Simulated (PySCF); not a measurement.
**Telling isomers of C$_{3}$H$_{12}$OSi$_{2}$ apart by NMR**

- σ from GIAO-PBE0/pcSseg-1
- coordinates at the GFN2-xTB level
- run in PySCF
- non-relativistic, single conformer, isolated molecule, fast rotation and ring inversion assumed for equivalent nuclei

Shifts are taken against calculated references (same method and geometry level): TMS for ¹H (σ = 31.72 ppm), ¹³C (σ = 186.93 ppm). Where no couplings were computed, multiplicities follow the n + 1 count of equivalent neighbours, and m marks all less simple cases (inequivalent or close neighbours, rings, F or P nearby). Shifts are as computed. Against solution values, carbons near 30 ppm lie about +3 ppm off and those near 130 ppm about +5 ppm. Of 1211 compounds with measured shifts, 218 miss one by over three times the rms of a fit or turn the order of signals round; such compounds aren't used in these exercises.

(1) Tabulate the signals of `C[SiH2]O[SiH](C)C`, `COCC([SiH3])[SiH3]` and their relative energies.

(2) What is the quickest way to tell C[SiH2]O[SiH](C)C from COCC([SiH3])[SiH3]?

Results:

(1) 
```json
{"SMILES": "C[SiH2]O[SiH](C)C", "carbon types": "3×CH3", "δC": "1.9, 0.5", "δH": "5.26 (sept, 1H), 5.21 (q, 2H), 0.26 (t, 3H), 0.17 (d, 6H)", "E rel. (kcal/mol)": "0.0"}
{"SMILES": "COCC([SiH3])[SiH3]", "carbon types": "1×CH 1×CH2 1×CH3", "δC": "75.5, 60.3, 5.8", "δH": "3.81 (d, 6H), 3.52 (s, 3H), 3.42 (d, 2H), 1.04 (m, 1H)", "E rel. (kcal/mol)": "89.1"}
```

Energies are electronic energies at PBE0/pcSseg-1 on these geometries, without zero-point or thermal terms, each for the one conformer computed, which needn't be the lowest.

(2) Count the carbon signals: 2 against 3. The first has a methyl carbon bonded to Si (CH3) at 0.5 ppm, the second an sp3 CH2 bonded to O at 75.5 ppm. Their most deshielded carbons lie at 1.9 and 75.5 ppm. In the proton spectra the most deshielded non-exchanging signals are 5.26 (sept, 1H) and 3.81 (d, 6H).

Timing: of two timed runs behind this (PBE0/pcSseg-1 NMR shielding; inputs of 18 atoms), the shorter took 21 s of wall time and the longer 30 s, on one thread of Arm Neoverse V2. The hosts were shared with other jobs, which can slow a run.
